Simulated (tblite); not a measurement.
All values are computed: GFN2-xTB (tblite) harmonic vibrations without scaling, gas phase. The method is semi-empirical: single wavenumbers can be off by several per cent or more. One conformer each. Thermal functions are those of the rigid rotor and harmonic oscillator, without mixing of conformers.

Problem. Order these by their heat capacity Cp at 298.15 K, highest first (cal/(mol K)).
A. `N#C[N-]S(=O)(=O)C(F)(F)F`
B. `C/N=C\C1=COC(=O)O1`
C. `C=C1C[Si@](O)(CC)O1`
D. `Clc1ncco1`
E. `C/C=C/P1CC(C)=C(F)C1`

Solution. E (45.2), C (38.7), A (35.0), B (30.8), D (18.3).

| SMILES | atoms | mass (u) | symmetry number | modes under 300 cm⁻¹ | ZPE (kcal/mol) | S translation (cal/(mol K)) | S rotation | S vibration | S | Cp |
| --- | --- | --- | --- | --- | --- | --- | --- | --- | --- | --- |
| C/C=C/P1CC(C)=C(F)C1 | 22 | 158.07 | 1 | 9 | 110.2 | 41.1 | 30.5 | 37.1 | 108.7 | 45.2 |
| C=C1C[Si@](O)(CC)O1 | 18 | 130.05 | 1 | 9 | 89.1 | 40.5 | 28.8 | 29.5 | 98.8 | 38.7 |
| N#C[N-]S(=O)(=O)C(F)(F)F | 10 | 172.96 | 1 | 8 | 22.0 | 41.4 | 29.7 | 30.9 | 101.9 | 35.0 |
| C/N=C\c1coc(=O)o1 | 14 | 127.03 | 1 | 6 | 60.8 | 40.5 | 28.7 | 21.4 | 90.6 | 30.8 |
| Clc1ncco1 | 8 | 102.98 | 1 | 2 | 29.8 | 39.8 | 26.5 | 5.8 | 72.1 | 18.3 |

Entropies and Cp are for 298.15 K and 1 bar.

Time and hardware: 5 timed runs behind this (GFN2-xTB harmonic vibrations; inputs of 8 to 22 atoms) took 0.37 to 2.2 s of wall time each (median 0.49 s), on one thread of various AMD EPYC, Arm Neoverse and Intel Xeon processors. The hosts were shared with other jobs.
